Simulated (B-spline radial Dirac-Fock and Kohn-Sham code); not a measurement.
## What relativity does to the binding energies of Sg⁹⁵⁺

System: seaborgium as Sg⁹⁵⁺ in the configuration [Ne] 3s1 (predicted ground configuration).

Both columns are ΔSCF binding energies of the configuration average from a radial finite-basis atomic code: non-relativistic Hartree-Fock with a point nucleus, and Dirac-Fock with a finite nucleus and the Coulomb interaction alone, averaged over the two j levels with weights 2j+1.

```
shell  Hartree-Fock (eV)  Dirac-Fock (eV)  shift (eV)  shift (%)
   2p            33384.4          37023.4    +3639.01     +10.90
   3s            14564.3          17578.3    +3013.96     +20.69
```

Relativity binds 2p, 3s more strongly, among those listed most of all 3s in relative terms.

Values without a named source are computed, but for edge energies of neutral atoms, which are taken from tables.
